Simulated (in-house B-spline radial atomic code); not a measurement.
# Ionising Rf II (Rf+) with different functionals

Computed with a B-spline radial code for spherical atoms: scalar-relativistic (spin-free X2C) Hamiltonian, Fermi nucleus of rms radius 5.95324 fm, spin-polarised at highest spin, spherical fractional occupations for the functionals, and exact exchange of hybrids averaged over the configuration. The ionisation energy is the difference of two self-consistent energies, [Rn] 5f14 6d1 7s2 → [Rn] 5f14 7s2, without Breit or QED terms; ε is the level of the shell that loses the electron (its least bound occupied spin orbital). There is no spin-orbit coupling in this Hamiltonian.

| method | rung | ΔSCF (eV) | -ε(6d) (eV) |
| --- | --- | --- | --- |
| PBE0 | global hybrid | 13.78 | 10.77 |
| B3LYP | global hybrid | ? | ? |
| TPSSh | global hybrid | ? | ? |
| BHandHLYP | global hybrid | 13.66 | 11.78 |
| r2SCAN0 | global hybrid | 13.77 | 10.81 |
| B97-1 | global hybrid | 13.68 | 10.46 |
| HSE06 | range-separated hybrid | 13.80 | 10.37 |
| wB97X | range-separated hybrid | 13.59 | 12.90 |
| CAM-B3LYP | range-separated hybrid | 13.79 | 12.06 |
| LC-wPBE | range-separated hybrid | 13.65 | 13.31 |

**Question.** What does B3LYP give?

**Answer.** ΔSCF 13.85 eV, and -ε(6d) = 10.56 eV.

**Question.** What does TPSSh give?

**Answer.** ΔSCF 13.73 eV, and -ε(6d) = 10.04 eV.

**Question.** Among the functionals, which spreads more, the ΔSCF values or the orbital energies?

**Answer.** The orbital energies: ΔSCF values span about 0.27 eV and the orbital energies 3.27 eV; here energy differences depend much less on the functional than eigenvalues do.

**Question.** How do they compare with the NIST value?

**Answer.** NIST lists 14.35 eV ± 0.04 (tabulated theory, ground level to ground level). Errors run from -0.76 to -0.50 eV; B3LYP is closest (-0.50 eV), but part of that can be cancellation, since the calculations leave out spin-orbit coupling, Breit-QED terms, multiplet and fine-structure energies.

Time and hardware: 10 timed runs behind this needed 0.56 to 4.4 s of wall time each (median 1 s), on one thread (processor not recorded).
